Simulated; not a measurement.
Program: an electronic-structure code.

A structure relaxed at PBE0-D4/def2-TZVP, charge 0, multiplicity 2:

Cartesian coordinates in Å:
```
C 0.0032 0.6439 -1.2963
O -0.0334 -0.2241 -0.1949
Ga 0.1449 0.2022 1.5481
O 0.0039 -1.2121 2.6468
H -0.8856 1.2836 -1.3474
H 0.8892 1.2897 -1.2972
H 0.0326 0.0375 -2.2069
H -0.1547 -2.0207 2.1480
```

Q: Give its formula and SMILES.

A: CH4GaO2, `C[O][Ga][OH]`.

Q: Summarise the bond lengths by kind.

A: 1 × C–O 1.403 Å; 3 × C–H 1.094 to 1.096 Å; 2 × Ga–O 1.796 to 1.803 Å; 1 × H–O 0.963 Å.

Wall time of a run on this molecule (8 atoms): PBE0-D4/def2-TZVP relaxation, 32 s. It ran on 2 threads of AMD EPYC 7R13. The host was shared, and the program was a development build.
